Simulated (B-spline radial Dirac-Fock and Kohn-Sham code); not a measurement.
## Fr²⁺: input and output of one calculation

ΔSCF core binding energies without Breit or QED terms, calculated with a radial finite-basis atomic code.

Input (task.json):

```json
{"items": [{"Z": 87, "q": 2, "cfg": [[1, 0, 2], [2, 0, 2], [2, 1, 6], [3, 0, 2], [3, 1, 6], [3, 2, 10], [4, 0, 2], [4, 1, 6], [4, 2, 10], [4, 3, 14], [5, 0, 2], [5, 1, 6], [5, 2, 10], [6, 0, 2], [6, 1, 5]], "A": 223, "rrms": 5.6951, "do": "settings", "holes": ["K", "L3", "M5"],
  "settings": [{"rel": "dirac", "method": "hf", "nuc": "fermi", "radius_factor": 1.0, "rmax": 45.0, "h": 0.3, "order": 8, "points": 10, "c_factor": 0.9, "maxit": 60, "damp": 0.5, "ndamp": 3, "tol": 1e-08}]}]}
```

Command: `python xray2_run.py task.json out`

Ground-state iterations:

```
iter   energy (Ha)        error
   1   -24886.46525761  3.96e+00
   2   -24889.25739710  2.61e-01
   3   -24889.64602525  7.39e-02
   4   -24889.66094326  2.90e-02
   5   -24889.66270396  5.78e-03
   6   -24889.66284885  1.51e-03
   7   -24889.66286045  2.25e-04
   8   -24889.66286125  2.97e-05
   9   -24889.66286126  2.15e-06
  10   -24889.66286126  2.94e-07
```

The ground state converged in 10 iterations, with total energy -24889.66286 Ha, virial ratio 1.79144 and highest orbital energy -29.52 eV. ΔSCF binding energies: K (1s) 105556.2 eV, L3 (2p3/2) 15113.4 eV, M5 (3d5/2) 3000.7 eV.
